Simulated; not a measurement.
Two isomers of CH9BOSi2: A = `CB[SiH](O)[SiH3]`, B = `COB[SiH2][SiH3]`.

Gas-phase electronic energies from the program, PBE0-D4/def2-TZVP geometries. CCSD(T)/CBS adds triple-zeta CCSD(T) − MP2 to the extrapolated MP2 energy (def2 sets, frozen cores). DFT in def2-TZVPP. B3LYP here is the variant with VWN-RPA as its local correlation; programs differ in this. One conformer a species, not always the lowest.

A:

Z-matrix (Å, degrees):
```
C
B 1 1.554
H 1 1.103 2 104.9
H 1 1.091 2 116.5 3 118.2
H 1 1.094 2 113.0 3 -113.5
Si 2 2.003 1 121.6 3 -109.4
H 2 1.203 1 118.0 3 72.9
Si 6 2.363 2 104.0 1 -72.3
O 6 1.661 2 117.0 1 164.0
H 6 1.490 2 112.0 1 42.2
H 8 1.489 6 111.7 2 179.2
H 8 1.490 6 109.8 2 58.7
H 8 1.491 6 110.9 2 -60.3
H 9 0.958 6 116.5 2 37.9
```

B:

Z-matrix (Å, degrees):
```
C
O 1 1.416
H 1 1.093 2 111.1
H 1 1.091 2 108.7 3 -120.8
H 1 1.091 2 108.7 3 120.9
B 2 1.340 1 122.6 3 0.4
Si 6 2.021 2 118.6 1 177.4
H 6 1.208 2 119.1 1 -0.1
Si 7 2.344 6 108.4 2 -98.0
H 7 1.491 6 113.2 2 22.2
H 7 1.492 6 111.1 2 144.3
H 9 1.488 7 111.6 6 -179.5
H 9 1.489 7 110.3 6 60.1
H 9 1.489 7 110.3 6 -59.1
```

**Question.** Which isomer does CCSD(T)/CBS put lower? Give the gap. (Best estimate.)

**Answer.** The calculation gave: A, by 6.9 kcal/mol.

**Question.** Give E(B) − E(A) in kcal/mol with B3LYP, B2PLYP, r2SCAN-D4, PBE0-D4, HF/def2-TZVPP, MP2/def2-TZVPP, CCSD(T)/def2-TZVPP. (Best estimate.)

**Answer.** The calculation gave: B3LYP 4.6, B2PLYP 5.4, r2SCAN-D4 7.1, PBE0-D4 6.2, HF/def2-TZVPP 5.3, MP2/def2-TZVPP 7.3, CCSD(T)/def2-TZVPP 5.5. None reverses the order clearly.

Largest T1 diagnostic: 0.015.

From PBE to PBE0 (25 % exact exchange), in def2-TZVPP and without D4, E(B) − E(A) moves by +1.0 kcal/mol. The D4 term adds +0.9 kcal/mol with B3LYP and +0.5 kcal/mol with PBE0; it sums over pairs of atoms, weighted by their polarisabilities, and B3LYP, whose exchange is more repulsive, gets the larger term.

Wall times of runs on species here (14 atoms): PBE0-D4/def2-TZVPP single point (2 runs), 3.8 to 4.1 s each; r2SCAN-D4/def2-TZVPP single point (2 runs), 5.5 to 6 s each; PBE0-D4/def2-TZVP relaxation (2 runs), 29 to 54 s each; CCSD(T)/def2-TZVPP single point (2 runs), 13 to 16 min each. They ran on 4 threads of Arm Neoverse V2. The hosts were shared with other jobs. The program was a development build.
